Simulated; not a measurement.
Program: an electronic-structure code.

Input file:

```yaml
crystal:
  periodic: [false, false, false]
  atoms:
    - { symbol: Si, position_ang: [-0.06756, -0.278739, 0.047098] }
    - { symbol: C, position_ang: [-0.037738, -0.132298, 1.934819] }
    - { symbol: H, position_ang: [-0.986421, -0.444588, 2.359514] }
    - { symbol: H, position_ang: [0.74704, -0.745895, 2.363014] }
    - { symbol: H, position_ang: [0.13588, 0.896872, 2.227798] }
    - { symbol: "N", position_ang: [1.400224, 0.162722, -0.794473] }
    - { symbol: H, position_ang: [2.17605, -0.450352, -0.886468] }
    - { symbol: H, position_ang: [1.531972, 1.057659, -1.203979] }
    - { symbol: O, position_ang: [-1.216299, 0.807729, -0.498346] }
    - { symbol: Si, position_ang: [-2.447237, 1.732703, -1.139113] }
    - { symbol: H, position_ang: [-3.727059, 1.454333, -0.423159] }
    - { symbol: H, position_ang: [-2.117934, 3.180309, -0.989846] }
    - { symbol: H, position_ang: [-2.634989, 1.424754, -2.587707] }
    - { symbol: "N", position_ang: [-0.393267, -1.951096, -0.339243] }
    - { symbol: H, position_ang: [-0.829439, -2.583213, 0.2916] }
    - { symbol: H, position_ang: [-0.248822, -2.327498, -1.248208] }
basis:
  gaussian: { orbitals: "6-31G" }
hamiltonian:
  xc: hf
md:
  timestep: 3.0
  n_steps: 25
  ensemble: nve
  temperature: 1000.0
  initial_velocities: maxwell_boltzmann
  seed: 907899
  dt: 0.5
```

Run as:

```bash
$ dft run input.yaml --threads 1 --pin off --max-ram 2048MiB --backend cpu --events-out ev --progress --plain --runs-dir out
```

**Question.** What does the program answer?

**Answer.** The input was rejected before any iteration.

```
Error: YAML parse error: error: line 31 column 3: unknown field `dt`, expected one of timestep, n_steps, ensemble, temperature, temperature_schedule, friction, pressure, stress_2d, fix_cell, beads, quantum_up_to, nose_hoover, initial_velocities, initial_site_velocities, seed, constraints, density_extrapolation, masses
  --> <input>:31:3
   |
29 |   initial_velocities: maxwell_boltzmann
30 |   seed: 907899
31 |   dt: 0.5
   |   ^ unknown field `dt`, expected one of timestep, n_steps, ensemble, temperature, temperature_schedule, friction, pressure, stress_2d, fix_cell, beads, quantum_up_to, nose_hoover, initial_velocities, initial_site_velocities, seed, constraints, density_extrapolation, masses
```

Run time: the run behind this (16 atoms in its input) lasted 0.02 s of wall time on one thread of Arm Neoverse V1. The host was shared, and the program was a development build.
